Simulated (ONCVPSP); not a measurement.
**Building the ONCV potential for osmium (PBE, scalar-relativistic).**

* Element: osmium
* Generator: ONCVPSP 4.0.1
* Type: optimised norm-conserving Vanderbilt (ONCV)
* Functional: PBE
* Relativity: scalar-relativistic
* Frozen core: [Kr] 4d10 4f14
* Valence charge: 16
* Reference configuration: 5s2 5p6 5d6 6s2
* Partial waves: 5s+6s: rc 1.35 bohr, ncon 4, nbas 8, qcut 9.2 1/bohr, 2 projectors; 5p: rc 1.65 bohr, ncon 4, nbas 7, qcut 10.2 1/bohr, 2 projectors, debl 2.7 Ha; 5d: rc 1.90 bohr, ncon 4, nbas 9, qcut 7.5 1/bohr, 1 projector
* Local potential: polynomial inside 1.20 bohr (lpopt 5, dvloc0 0 Ha)
* Core correction: Teter function, fcfact 2.75, rcfact 1.65

All-electron outer shells of the reference configuration (PBE, scalar-relativistic, ld1.x):

| shell | level (eV) | outermost node (bohr) | outermost maximum (bohr) |
| --- | --- | --- | --- |
| 5s | -91.55 | 0.51 | 0.91 |
| 4f | -51.98 | – | 0.40 |
| 5p | -50.84 | 0.55 | 1.03 |
| 5d | -6.25 | 0.60 | 1.36 |
| 6s | -6.15 | 1.20 | 2.48 |

Q: Does this generation succeed?

A: No. ONCVPSP 4.0.1 stopped with "ERROR pspot: first pseudo wave function has node, program will stop": the optimised pseudo-wave of the first projector has a node, so the radial equation cannot be inverted for a potential. It happened in the s channel.

Run time: the ONCVPSP run behind this lasted 0.18 s of wall time on one thread (processor not recorded).
